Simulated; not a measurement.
Reactions of AsBFH3 (`FB[AsH2]`).

Isolated molecules relaxed with PBE0-D4/def2-TZVP; ΔE leaves out vibrations. CCSD(T)/CBS adds triple-zeta CCSD(T) − MP2 to the extrapolated MP2 energy (def2 sets, frozen cores). This one scheme is used for every species, atoms too. DFT in def2-TZVPP. Open shells (•) are unrestricted, without spin–orbit coupling. Spin–orbit coupling would lower the free atoms: a little for B, F. def2 core potentials past Kr. Bonds to As, Br, Ge, Se, Sn are less sure, by a few kJ/mol each and by 10 to 20 or more in all where they break to atoms, as the def2 sets lack core-valence functions. Scalar relativity is left out up to krypton. Each species was taken in one conformer, which may not be the lowest. Close contacts that the SMILES don't draw, and that count in the energies: Al···S 2.49 Å in `CSC[CH2][AlH2]`.

```csv
reaction,r2SCAN-D4 (kJ/mol),B2PLYP (kJ/mol),HF/CBS(def2) (kJ/mol),MP2/CBS(def2) (kJ/mol)
`FB[AsH2]` + NH₃ → `NBF` + `[AsH3]`,-125,-128,-137,-119
`FB[AsH2]` + `S[S][GeH3]` → `[GeH3][S]S[AsH2]` + `BF`,-6,-10,-8,-16
`FB[AsH2]` + `C=C[SiH3]` → `C=C[SiH2][AsH2]` + `BF`,-17,-18,-17,-24
`FB[AsH2]` + H₂O → `OBF` + `[AsH3]`,-143,-147,-159,-134
`FB[AsH2]` + `C[SeH]` → `C[Se][AsH2]` + `BF`,-17,-23,-28,-26
`FB[AsH2]` + `CSC[CH2][AlH2]` → `FBC[CH2][AlH2]` + `CS[AsH2]`,-2,-10,-19,-1
`FB[AsH2]` + HBr → `FBBr` + `[AsH3]`,-76,-76,-80,-76
`FB[AsH2]` + `[NH2][GeH2][OH]` → `[NH2][GeH2][O]BF` + `[AsH3]`,-156,-160,-172,-151
`FB[AsH2]` + `N[CH2][SnH3]` → `FBN[CH2][SnH3]` + `[AsH3]`,-136,-136,-137,-131
`FB[AsH2]` → As• + B• + F• + 3 H•,1918,1891,1386,1916
```

Problem. Give the CCSD(T)/CBS values in the same order. (Best estimate.)

Solution. The calculation gave: -120, -10, -20, -136, -21, -1, -73, -153, -131, 1897 kJ/mol.

Largest T1 diagnostic: 0.014, for B•.

Wall times of runs on species here (2 to 14 atoms): PBE0-D4/def2-TZVPP single point (22 runs), 0.2 to 11 s each; r2SCAN-D4/def2-TZVPP single point (22 runs), 0.45 to 14 s each; PBE0-D4/def2-TZVP relaxation (22 runs), 0.8 s to 2.2 min each; CCSD(T)/def2-TZVPP single point (22 runs), 0.3 s to 15 min each; PBE0-D4/def2-TZVP vibrational analysis (19 runs), 0.8 s to 3.5 min each. They ran on 2 to 4 threads of various AMD EPYC, Arm Neoverse and Intel Xeon processors (where recorded). Some hosts were shared, so the times are rough. The program was a development build.
